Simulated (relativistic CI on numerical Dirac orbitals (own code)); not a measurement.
**Th XXIV: computed level list**

Calculated at this level of theory: Dirac-Coulomb-Breit CI, separate exchange-only KLI orbitals for each configuration, model QED, unscaled Slater integrals (own radial code, finite nucleus).

Configuration list (outside the closed core [Kr] 4d10): 4f14 5s2 5p5, 4f14 5s 5p6, 4f14 5s2 5p4 5d, 4f14 5s 5p5 5d, 4f14 5s2 5p4 5f, 4f13 5s2 5p6, 4f14 5s 5p5 5f, 4f14 5s2 5p4 5g, 4f14 5p6 5d, 4f14 5s2 5p4 6s, 4f14 5s 5p4 5d2, 4f14 5s 5p5 5g, 4f14 5s2 5p3 5d 5f, 4f14 5s2 5p4 6p, 4f13 5s2 5p5 5d, 4f14 5p6 6s, 4f14 5p6 5f, 4f14 5s 5p5 6s, 4f14 5s2 5p4 6d, 4f14 5s 5p4 5d 6s, 4f14 5s2 5p3 5f 6s, 4f14 5s 5p5 6p, 4f14 5s2 5p3 5d2, 4f14 5s2 5p2 5d3, 4f14 5s 5p3 5d3, 4f14 5s2 5p2 5d2 5f, 4f14 5s 5p3 5d2 5f, 4f14 5p5 5d2, 4f14 5p4 5d3, 4f14 5p4 5d2 5f, 4f13 5p6 5d2, 4f14 5s2 5p3 5d 6s, 4f14 5s2 5p2 5d2 6s, 4f14 5s 5p3 5d2 6s, 4f14 5s2 5p2 5d 5f 6s, 4f14 5s 5p3 5d 5f 6s, 4f14 5s2 5p3 6s2, 4f14 5s2 5p2 5d 6s2, 4f14 5s 5p3 5d 6s2, 4f14 5s2 5p2 5f 6s2, 4f14 5s 5p3 5f 6s2. Double excitations out of closed p, d and f shells are left out; levels of such configurations are missing from the list, as are those of other unlisted configurations, and high levels can miss mixing partners. These lack a partner that the ground configuration has and come out too high: 4f14 5s2 5p4 5g, 4f14 5s 5p5 5g, 4f14 5s2 5p4 6p, 4f13 5s2 5p5 5d, 4f14 5s2 5p4 6d.

The lowest level is 4f14 5s2 5p5 2P°_3/2, with 99 % of that term; Hund's rules for 4f14 5s2 5p5 give 2P° with J = 3/2, in agreement.

```
No.     Configuration  Term     J   E (eV)   %  Landé g      jj configuration (%)
  1      4f14 5s2 5p5   2P°   3/2    0.000  99    1.332              5p3/2^3 (99)
  2      4f14 5s2 5p5   2P°   1/2   55.734  99    0.663        5p1/2 5p3/2^4 (99)
  3        5p4(3P) 5d    4D   3/2   91.705  37    1.180        5p3/2^2 5d3/2 (98)
  4        5p4(3P) 5d    4D   5/2   92.970  44    1.222        5p3/2^2 5d3/2 (91)
  5        5p4(3P) 5d    4P   1/2   93.007  45    1.627        5p3/2^2 5d3/2 (94)
  6        5p4(3P) 5d    4F   7/2   94.586  32    1.135        5p3/2^2 5d3/2 (96)
  7        5p4(1S) 5d    2D   3/2   99.385  62    0.869        5p3/2^2 5d3/2 (94)
  8        5p4(3P) 5d    2F   7/2  101.962  49    1.243        5p3/2^2 5d5/2 (96)
  9        5p4(3P) 5d    4F   9/2  102.619  69    1.264        5p3/2^2 5d5/2 (99)
 10        5p4(3P) 5d    2P   1/2  102.695  48    1.315        5p3/2^2 5d5/2 (85)
 11        5p4(1S) 5d    2D   5/2  110.197  52    1.218        5p3/2^2 5d5/2 (98)
 12        5p4(3P) 5d    2D   3/2  112.998  35    1.170        5p3/2^2 5d5/2 (90)
 13        5p4(3P) 5d    2D   5/2  114.997  45    1.146        5p3/2^2 5d5/2 (86)
 14       4f14 5s 5p6    2S   1/2  123.756  72    2.002                   5s (72)
 15        5p4(3P) 5d    4D   1/2  144.422  79    0.202  5p1/2 5p3/2^3 5d3/2 (96)
 16        5p4(3P) 5d    4D   3/2  147.186  35    0.981  5p1/2 5p3/2^3 5d3/2 (93)
 17        5p4(3P) 5d    4F   5/2  149.726  46    0.996  5p1/2 5p3/2^3 5d3/2 (98)
 18        5p4(1D) 5d    2G   7/2  150.426  59    1.008  5p1/2 5p3/2^3 5d3/2 (98)
 19        5p4(3P) 5d    4D   7/2  156.106  42    1.300  5p1/2 5p3/2^3 5d5/2 (98)
 20        5p4(1D) 5d    2P   3/2  158.230  51    1.407  5p1/2 5p3/2^3 5d5/2 (91)
 21        5p4(3P) 5d    2F   5/2  159.535  48    1.137  5p1/2 5p3/2^3 5d5/2 (98)
 22        5p4(1D) 5d    2G   9/2  159.736  68    1.177  5p1/2 5p3/2^3 5d5/2 (98)
 23        5p4(1D) 5d    2D   5/2  159.916  58    1.213  5p1/2 5p3/2^3 5d3/2 (81)
 24        5p4(1D) 5d    2S   1/2  159.957  42    1.820  5p1/2 5p3/2^3 5d3/2 (84)
 25        5p4(3P) 5d    2P   3/2  160.041  52    1.122  5p1/2 5p3/2^3 5d3/2 (82)
 26        5p4(3P) 5d    2D   5/2  161.639  51    1.179  5p1/2 5p3/2^3 5d5/2 (85)
 27        5p4(1D) 5d    2F   7/2  163.800  76    1.147  5p1/2 5p3/2^3 5d5/2 (98)
 28        5p4(3P) 5d    2D   3/2  172.521  69    0.833  5p1/2 5p3/2^3 5d5/2 (83)
 29        5p4(3P) 5d    2P   1/2  176.093  71    1.026  5p1/2 5p3/2^3 5d5/2 (88)
 30  5p3(2P°) 5d2(3F)   4F°   3/2  187.662  29    0.882        5p3/2 5d3/2^2 (96)
 31  5p3(2P°) 5d2(3F)   4D°   1/2  188.831  44    0.149        5p3/2 5d3/2^2 (92)
 32  5p3(2P°) 5d2(3F)   4F°   5/2  189.016  25    1.007        5p3/2 5d3/2^2 (89)
 33  4f14 5s2 5p3 5d2   2G°   7/2  190.158  19    1.089        5p3/2 5d3/2^2 (90)
 34  5p3(2P°) 5d2(3P)   4P°   3/2  194.063  19    1.485        5p3/2 5d3/2^2 (82)
 35  5p3(2P°) 5d2(3F)   4G°   9/2  197.897  31    1.208    5p3/2 5d3/2 5d5/2 (96)
 36  4f14 5s2 5p3 5d2   2F°   7/2  198.227  26    1.177    5p3/2 5d3/2 5d5/2 (91)
 37  5p3(2D°) 5d2(3P)   4P°   1/2  198.666  43    2.056    5p3/2 5d3/2 5d5/2 (72)
 38  5p3(2P°) 5d2(3F)   4D°   3/2  198.894  25    1.251    5p3/2 5d3/2 5d5/2 (76)
 39  5p3(2P°) 5d2(3F)   2F°   5/2  199.825  20    1.104    5p3/2 5d3/2 5d5/2 (81)
 40  5p3(4S°) 5d2(3P)   6P°   5/2  200.652  24    1.472    5p3/2 5d3/2 5d5/2 (95)
 41  5p3(2P°) 5d2(1G)   2F°   7/2  201.314  25    1.220    5p3/2 5d3/2 5d5/2 (82)
 42  5p3(2P°) 5d2(3F)   4G°  11/2  201.468  40    1.211    5p3/2 5d3/2 5d5/2 (84)
 43  5p3(2P°) 5d2(3F)   2G°   7/2  206.106  18    1.107    5p3/2 5d3/2 5d5/2 (76)
 44  5p3(2P°) 5d2(1G)   2G°   9/2  206.125  30    1.069    5p3/2 5d3/2 5d5/2 (72)
 45  5p3(2D°) 5d2(3F)   4F°   5/2  206.164  21    1.147    5p3/2 5d3/2 5d5/2 (73)
 46      4f13 5s2 5p6   2F°   7/2  207.280  99    1.138              4f7/2^7 (99)
 47  5p3(2P°) 5d2(1D)   2P°   3/2  207.618  25    1.049    5p3/2 5d3/2 5d5/2 (84)
 48  5p3(2P°) 5d2(1D)   2D°   5/2  208.757  24    1.190    5p3/2 5d3/2 5d5/2 (38)
 49  5p3(2P°) 5d2(1D)   2P°   1/2  208.839  25    0.861    5p3/2 5d3/2 5d5/2 (47)
 50  5p3(2P°) 5d2(3P)   2D°   3/2  209.001  16    1.048    5p3/2 5d3/2 5d5/2 (58)
 51  5p3(2P°) 5d2(1G)   2F°   5/2  209.422  26    1.029    5p3/2 5d3/2 5d5/2 (37)
 52    4f14 5s 5p5 5d   4P°   1/2  210.456  42    2.023     5s 5p3/2^3 5d3/2 (48)
 53  5p3(2P°) 5d2(3F)   4G°  11/2  211.424  30    1.189        5p3/2 5d5/2^2 (75)
 54    4f14 5s 5p5 5d   4F°   7/2  211.540  30    1.212        5p3/2 5d5/2^2 (28)
 55    4f14 5s 5p5 5d   4F°   5/2  212.031  19    1.032     5s 5p3/2^3 5d3/2 (39)
 56  4f14 5s2 5p3 5d2   2F°   7/2  212.360  18    1.236        5p3/2 5d5/2^2 (53)
 57    4f14 5s 5p5 5d   4F°   9/2  212.534  37    1.264        5p3/2 5d5/2^2 (41)
 58    4f14 5s 5p5 5d   4P°   3/2  213.070  23    1.395     5s 5p3/2^3 5d3/2 (46)
 59        5p4(1S) 5d    2D   3/2  214.443  56    0.823        5p3/2^4 5d3/2 (93)
 60    4f14 5s 5p5 5d   4P°   3/2  216.281  27    1.085     5s 5p3/2^3 5d3/2 (39)
 61      4f13 5s2 5p6   2F°   5/2  216.703  89    0.893      4f5/2^5 4f7/2^8 (89)
 62        5p4(1S) 5d    2D   5/2  218.085  42    1.190        5p3/2^4 5d5/2 (97)
 63  5p3(2P°) 5d2(3P)   2P°   1/2  218.469  39    0.722        5p3/2 5d5/2^2 (70)
 64    4f14 5s 5p5 5d   4D°   5/2  218.714  21    1.142     5s 5p3/2^3 5d3/2 (45)
 65        5p4(3P) 5f   4D°   1/2  220.005  23    0.442        5p3/2^2 5f5/2 (35)
 66  5p3(2P°) 5d2(1S)   2P°   3/2  220.278  20    1.249        5p3/2 5d5/2^2 (59)
 67  5p3(2P°) 5d2(3F)   2F°   7/2  220.532  21    1.169        5p3/2 5d5/2^2 (63)
 68    4f14 5s 5p5 5d   4F°   9/2  221.034  29    1.262        5p3/2 5d5/2^2 (40)
 69  5p3(2P°) 5d2(3F)   2D°   5/2  221.849  17    1.247        5p3/2 5d5/2^2 (70)
 70        5p4(3P) 6s    4P   5/2  223.629  70    1.480           5p3/2^2 6s (99)
```

Energies count from the lowest computed level; ° marks odd parity. Percentages are summed over parent terms; the parents shown are those of the largest component, closed shells are left out there. Filled j subshells are mostly left out of the jj labels.

The mean weight of the leading LS term, summed over parents, in these 70 levels is 42 %, and that of the leading jj configuration (from the same eigenvectors) 79 %, so jj coupling describes them better and the LS labels are nominal.

At this charge energies of transitions that change n are usually good to better than 1 %, and those within a shell (Δn = 0) to a few per cent.

LS names give the leading component of a level, which can be under half, so a name can repeat, a term be missing and a line seem to break the LS rules.

Timing: the run behind this took 22 s on one thread of Arm Neoverse V2. The host was shared with other jobs, which can slow a run.
